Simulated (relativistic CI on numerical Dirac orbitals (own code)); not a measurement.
**Og73+: computed level list**

These numbers are calculated, not measured: Dirac-Coulomb-Breit CI, separate exchange-only KLI orbitals for each configuration, model QED (radiative potential, 1s self-energy scaled to tabulated hydrogen-like ionisation energies up to Z = 110 and extrapolated), unscaled Slater integrals (own radial code, finite nucleus).

Configuration list (outside the closed core [Ar] 3d10): 4s2 4p6 4d9, 4s2 4p6 4d8 4f, 4s2 4p5 4d10, 4s2 4p5 4d9 4f, 4s 4p6 4d10, 4s2 4p6 4d8 5s, 4s2 4p6 4d7 4f 5s, 4s 4p6 4d9 4f, 4s2 4p6 4d8 5p, 4s2 4p6 4d8 5d, 4s2 4p5 4d9 5s, 4s2 4p6 4d7 5s2, 4s2 4p6 4d6 4f 5s2, 4s2 4p5 4d7 4f 5s2, 4s 4p6 4d7 4f 5s2. Double excitations out of closed p, d and f shells are left out; levels of such configurations are missing from the list, as are those of other unlisted configurations, and high levels can miss mixing partners.

The lowest level is 4s2 4p6 4d9 2D_5/2, with 100 % of that term; Hund's rules for 4s2 4p6 4d9 give 2D with J = 5/2, in agreement.

```
No.   Configuration  Term     J  E (10³ cm⁻¹)    %     Next component (%)  Landé g         jj configuration (%)
  1     4s2 4p6 4d9    2D   5/2           0.0  100                           1.186                4d5/2^5 (100)
  2     4s2 4p6 4d9    2D   3/2        1589.2  100                           0.784        4d3/2^3 4d5/2^6 (100)
  3  4s2 4p6 4d8 4f   2F°   5/2        3261.4   29                 26 4D°    1.130          4d5/2^4 4f5/2 (100)
  4  4s2 4p6 4d8 4f   4P°   3/2        3289.0   35                 19 4D°    1.483           4d5/2^4 4f5/2 (99)
  5  4s2 4p6 4d8 4f   4F°   7/2        3300.9   35                 24 2G°    1.114           4d5/2^4 4f5/2 (98)
  6  4s2 4p6 4d8 4f   2I°  13/2        3319.4   46                 30 4I°    1.056          4d5/2^4 4f5/2 (100)
  7  4s2 4p6 4d8 4f   4G°   9/2        3341.9   31                 25 2H°    1.077          4d5/2^4 4f5/2 (100)
  8  4s2 4p6 4d8 4f   2F°   5/2        3354.4   38                 21 4F°    1.067           4d5/2^4 4f5/2 (98)
  9  4s2 4p6 4d8 4f   4H°  11/2        3362.4   34                 32 2H°    1.078           4d5/2^4 4f5/2 (99)
 10  4s2 4p6 4d8 4f   2G°   7/2        3399.8   34                 23 4F°    1.051           4d5/2^4 4f5/2 (99)
 11  4s2 4p6 4d8 4f   2D°   3/2        3410.8   47                 26 4D°    0.898           4d5/2^4 4f5/2 (99)
 12  4s2 4p6 4d8 4f   2H°   9/2        3437.2   37                 27 2G°    1.022          4d5/2^4 4f5/2 (100)
 13  4s2 4p6 4d8 4f   2P°   1/2        3445.9   50                 46 4D°    0.396          4d5/2^4 4f5/2 (100)
 14  4s2 4p6 4d8 4f   2F°   5/2        3558.3   56                 23 4G°    0.869           4d5/2^4 4f5/2 (99)
 15  4s2 4p6 4d8 4f   4I°  15/2        3793.3   81                 19 2K°    1.162          4d5/2^4 4f7/2 (100)
 16  4s2 4p6 4d8 4f   2P°   1/2        3804.2   46                 32 2S°    1.300          4d5/2^4 4f7/2 (100)
 17  4s2 4p6 4d8 4f   2G°   9/2        3809.8   54                 32 4F°    1.155           4d5/2^4 4f7/2 (99)
 18  4s2 4p6 4d8 4f   4H°  13/2        3832.3   67                 30 2I°    1.164          4d5/2^4 4f7/2 (100)
 19  4s2 4p6 4d8 4f   2F°   7/2        3865.0   50                 24 4D°    1.151           4d5/2^4 4f7/2 (99)
 20  4s2 4p6 4d8 4f   2H°  11/2        3866.9   47                 46 4G°    1.154          4d5/2^4 4f7/2 (100)
 21  4s2 4p6 4d8 4f   2P°   3/2        3923.3   40                 30 2D°    1.175           4d5/2^4 4f7/2 (93)
 22  4s2 4p6 4d8 4f   2G°   9/2        3930.9   47                 37 4F°    1.153          4d5/2^4 4f7/2 (100)
 23  4s2 4p6 4d8 4f   2D°   5/2        3962.6   49                 26 2F°    1.130           4d5/2^4 4f7/2 (99)
 24  4s2 4p6 4d8 4f   4G°  11/2        3966.8   50                 41 2H°    1.155          4d5/2^4 4f7/2 (100)
 25  4s2 4p6 4d8 4f   2D°   3/2        4008.1   38                 34 2P°    1.161           4d5/2^4 4f7/2 (97)
 26  4s2 4p6 4d8 4f   2F°   7/2        4078.1   54                 20 4D°    1.137          4d5/2^4 4f7/2 (100)
 27  4s2 4p6 4d8 4f   2D°   5/2        4117.6   29                 26 2F°    1.143           4d5/2^4 4f7/2 (89)
 28  4s2 4p6 4d8 4f   2F°   7/2        4124.6   35                 21 4F°    1.109           4d5/2^4 4f7/2 (87)
 29    4s2 4p5 4d10   2P°   3/2        4604.9   71  13 4s2 4p6 4d8 4f 2P°    1.333                 4p3/2^3 (71)
 30  4s2 4p6 4d8 4f   4F°   3/2        4816.7   73                 12 2D°    0.572   4d3/2^3 4d5/2^5 4f5/2 (98)
 31  4s2 4p6 4d8 4f   4D°   1/2        4861.4   41                 35 4P°    1.330   4d3/2^3 4d5/2^5 4f5/2 (99)
 32  4s2 4p6 4d8 4f   4G°   5/2        4868.1   40                 33 4F°    0.830   4d3/2^3 4d5/2^5 4f5/2 (98)
 33  4s2 4p6 4d8 4f   4I°  11/2        4883.5   61                 25 2I°    0.959  4d3/2^3 4d5/2^5 4f5/2 (100)
 34  4s2 4p6 4d8 4f   4H°   9/2        4897.2   48                 29 2G°    0.987  4d3/2^3 4d5/2^5 4f5/2 (100)
 35  4s2 4p6 4d8 4f   4F°   3/2        4901.8   30                 29 4D°    0.978   4d3/2^3 4d5/2^5 4f5/2 (98)
 36  4s2 4p6 4d8 4f   4H°   7/2        4904.9   36                 29 4G°    0.887   4d3/2^3 4d5/2^5 4f5/2 (99)
 37  4s2 4p6 4d8 4f   2K°  13/2        4918.0   76                 16 2I°    0.957  4d3/2^3 4d5/2^5 4f5/2 (100)
 38  4s2 4p6 4d8 4f   2G°   9/2        4946.3   30                 28 2H°    0.973  4d3/2^3 4d5/2^5 4f5/2 (100)
 39  4s2 4p6 4d8 4f   2F°   5/2        4964.3   32                 29 2D°    1.025   4d3/2^3 4d5/2^5 4f5/2 (99)
 40  4s2 4p6 4d8 4f   2F°   7/2        4990.6   40                 30 2G°    1.045   4d3/2^3 4d5/2^5 4f5/2 (99)
 41  4s2 4p6 4d8 4f   4D°   1/2        4994.1   59                 26 2P°    0.513   4d3/2^3 4d5/2^5 4f5/2 (98)
 42  4s2 4p6 4d8 4f   4D°   3/2        5039.4   48                 27 2D°    0.943   4d3/2^3 4d5/2^5 4f5/2 (99)
 43  4s2 4p6 4d8 4f   2I°  11/2        5054.6   67                 23 2H°    0.970  4d3/2^3 4d5/2^5 4f5/2 (100)
 44  4s2 4p6 4d8 4f   4G°   5/2        5055.6   37                 28 2D°    0.982   4d3/2^3 4d5/2^5 4f5/2 (99)
 45  4s2 4p6 4d8 4f   4G°   7/2        5064.3   48                 32 2G°    0.974  4d3/2^3 4d5/2^5 4f5/2 (100)
```

Energies count from the lowest computed level; ° marks odd parity. Filled j subshells are mostly left out of the jj labels.

The mean weight of the leading LS term, summed over parents, in these 45 levels is 49 %, and that of the leading jj configuration (from the same eigenvectors) 98 %, so jj coupling describes them better and the LS labels are nominal.

At this charge energies of transitions that change n are usually good to better than 1 %, and those within a shell (Δn = 0) to a few per cent.

LS names give the leading component of a level, which can be under half, so a name can repeat, a term be missing and a line seem to break the LS rules.

Cost: the run behind this took 2.8 s of wall time on one thread of Intel Xeon Platinum 8259CL (Skylake/Cascade Lake). The host was shared with other jobs, which can slow a run.
